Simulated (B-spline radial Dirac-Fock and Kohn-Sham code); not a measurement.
ΔSCF core binding energies without Breit or QED terms, calculated with a B-spline atomic structure program.

A sound run for atomic berkelium, configuration [Rn] 5f9 7s2: The ground state converged in 13 iterations, with total energy -32183.53458 Ha, virial ratio 1.79364 and highest orbital energy -5.34 eV. ΔSCF binding energies: K (1s) 132441.7 eV, L3 (2p3/2) 19508.1 eV, M5 (3d5/2) 4140.3 eV.

A second run, with one unsound setting: The ground state converged in 13 iterations, with total energy -32178.21361 Ha, virial ratio 1.79361 and highest orbital energy -5.30 eV. ΔSCF binding energies: K (1s) 132439.7 eV, L3 (2p3/2) 19510.7 eV, M5 (3d5/2) 4143.4 eV.

```
iter   energy (Ha)        error
   1   -32149.19962880  4.45e+00
   2   -32165.36287959  7.86e-01
   3   -32176.89360721  2.48e-01
   4   -32177.98551957  8.59e-02
   5   -32178.18961046  3.59e-02
   6   -32178.20986439  1.14e-02
   7   -32178.21231505  4.84e-03
   8   -32178.21341892  2.69e-03
   9   -32178.21360328  2.50e-04
  13   -32178.21360876  1.79e-07
```

Q: Which fault fits the second run best?
A. tolerance below the noise
B. spline order too low
C. unbound anion
D. damping too heavy

A: B. The input had order = 3: order is too low for an accurate radial basis.
